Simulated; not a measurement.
Start from `CB(N)[TeH]` and change one element to get `[CH3][In]([NH2])[TeH]`.

PBE0-D4/def2-TZVP geometries, multiplicity 1. Each molecule was computed in one conformer, which needn't be the lowest.

Elements past krypton have def2 core potentials.

```
                             property  `CB(N)[TeH]`
 HOMO–LUMO gap (PBE0/def2-TZVPP) / eV          6.02
    LUMO energy (PBE/def2-TZVPP) / eV         -0.94
   HOMO energy (PBE0/def2-TZVPP) / eV         -6.14
  HOMO–LUMO gap (PBE/def2-TZVPP) / eV          4.18
  LUMO energy (B3LYP/def2-TZVPP) / eV         -0.37
LUMO energy (ωB97M-V/def2-TZVPP) / eV          1.61
```

**Question.** Give the same properties after the change, and the shifts. (Best estimate.)

**Answer.** The calculation gave: 
```json
{"property": "HOMO–LUMO gap (PBE0/def2-TZVPP) / eV", "`[CH3][In]([NH2])[TeH]`": "5.52", "shift": "-0.50"}
{"property": "LUMO energy (PBE/def2-TZVPP) / eV", "`[CH3][In]([NH2])[TeH]`": "-1.58", "shift": "-0.64"}
{"property": "HOMO energy (PBE0/def2-TZVPP) / eV", "`[CH3][In]([NH2])[TeH]`": "-6.33", "shift": "-0.19"}
{"property": "HOMO–LUMO gap (PBE/def2-TZVPP) / eV", "`[CH3][In]([NH2])[TeH]`": "3.70", "shift": "-0.48"}
{"property": "LUMO energy (B3LYP/def2-TZVPP) / eV", "`[CH3][In]([NH2])[TeH]`": "-1.08", "shift": "-0.71"}
{"property": "LUMO energy (ωB97M-V/def2-TZVPP) / eV", "`[CH3][In]([NH2])[TeH]`": "0.70", "shift": "-0.91"}
```

With PBE0 the HOMO falls by 0.19 eV and the LUMO falls by 0.69 eV, so the gap narrows by about 0.50 eV. PBE moves the HOMO by -0.15 eV and ωB97M-V by -0.18 eV.

B3LYP here is the variant with VWN-RPA as its local correlation; programs differ in this.

Spin–orbit coupling is left out; it splits and shifts lone-pair levels of the heavy atoms by tenths of an eV.

Positive LUMOs are unbound, so they and the gaps depend on the basis.

Wall times of runs on species here (10 atoms): PBE0-D4/def2-TZVPP single point (2 runs), 1.6 to 9 s each on 2 to 4 threads; wB97M-V/def2-TZVPP single point (2 runs), 5.5 to 23 s each on 2 to 4 threads; B97M-V/def2-TZVPP single point, 16 s on 2 threads; PBE0-D4/def2-TZVP relaxation (2 runs), 24 to 85 s each on 2 to 4 threads, plus one NVIDIA H100 GPU for one of the runs; PBE0-D4/def2-TZVP vibrational analysis, 2.3 min on one NVIDIA H100 GPU, with 2 threads. They ran on AMD EPYC 7R13 or Intel Xeon Platinum 8581C. The hosts and some GPUs were shared, and the program was a development build.
